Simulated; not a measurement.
Two isomers of C3H9BO: A = `BOC(C)C`, B = `CCCBO`.

Computed with an electronic-structure code on PBE0-D4/def2-TZVP structures; ΔE is electronic, products minus reactants. CCSD(T)/CBS adds triple-zeta CCSD(T) − MP2 to the extrapolated MP2 energy (def2 sets, frozen cores). DFT in def2-TZVPP. B3LYP here is the variant with VWN-RPA as its local correlation; programs differ in this. One conformer a species, not always the lowest.

Question: Which isomer does CCSD(T)/CBS put lower? Give the gap. (Estimate.)

Answer: Computed: B, by 63.4 kJ/mol.

Question: Give E(B) − E(A) in kJ/mol with CCSD/def2-TZVPP, CCSD(T)/def2-TZVPP, B3LYP-D4, B3LYP, PBE-D4, PBE0-D4, MP2/def2-TZVPP. (Estimate.)

Answer: Computed: CCSD/def2-TZVPP -61.6, CCSD(T)/def2-TZVPP -61.1, B3LYP-D4 -57.4, B3LYP -58.7, PBE-D4 -64.3, PBE0-D4 -66.6, MP2/def2-TZVPP -65.1. None reverses the order clearly.

Largest T1 diagnostic: 0.012.

In def2-TZVPP, CCSD(T) changes the Hartree–Fock value by −7.9 kJ/mol (the triples alone add +0.5 kJ/mol) and MP2 changes it by −12.0 kJ/mol.

Wall times of runs on species here (14 atoms): PBE-D4/def2-TZVPP single point (2 runs), 2.3 to 2.8 s each; CCSD(T)/def2-TZVPP single point (2 runs), 3.6 to 4.1 min each. They ran on 4 threads of Arm Neoverse V1 (where recorded). Some hosts were shared, so the times are rough. The program was a development build.
